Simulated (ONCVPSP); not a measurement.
# Cutoff test, Fr (Z = 87), ONCV

francium (Fr), optimised norm-conserving Vanderbilt (ONCV), made with ONCVPSP 4.0.1 (PBE, scalar-relativistic). Core [Xe] 4f14 5d10, reference 6s2 6p6 7s1. Waves: 6s+7s: rc 2.85 bohr, ncon 4, nbas 9, qcut 3.9 1/bohr, 2 projectors; 6p: rc 3.15 bohr, ncon 4, nbas 7, qcut 3.6 1/bohr, 1 projector; d scattering state at 0.18 Ha: rc 2.80 bohr, ncon 4, nbas 7, qcut 3.2 1/bohr, 2 projectors, debl 1 Ha. Local part: polynomial inside 2.00 bohr (lpopt 2, dvloc0 -1 Ha). Core correction: polynomial model core, fcfact 0.75.

Task: For each optimised wave give the share of its norm inside rc, the residual kinetic energy above qcut (Ha) and the cutoffs (Ha) for errors of 10, 1, 0.1 and 0.01 mHa per electron.

Result:

| wave | norm inside rc | residual KE | 10 mHa | 1 mHa | 0.1 mHa | 0.01 mHa |
| --- | --- | --- | --- | --- | --- | --- |
| 6s | 0.955 | 1.0e-05 | 3.2 | 5.2 | 6.5 | 7.8 |
| 7s | 0.054 | 8.2e-06 | 1.3 | 4.6 | 6.3 | 7.6 |
| 6p | 0.871 | 9.8e-06 | 2.3 | 3.1 | 4.2 | 7.1 |
| d projector 1 | 0.145 | 3.7e-05 | 1.7 | 2.6 | 3.8 | 11.9 |
| d projector 2 | 0.157 | 1.9e-04 | 2.8 | 3.7 | 10.1 | 28.1 |

The occupied waves need 5.2 Ha and 6.5 Ha for 1 and 0.1 mHa. Note: no bound ghost flagged; GHOST(+) flagged for s at 74.4 eV.

The ONCVPSP run behind this took 4.7 s on one thread (processor not recorded).
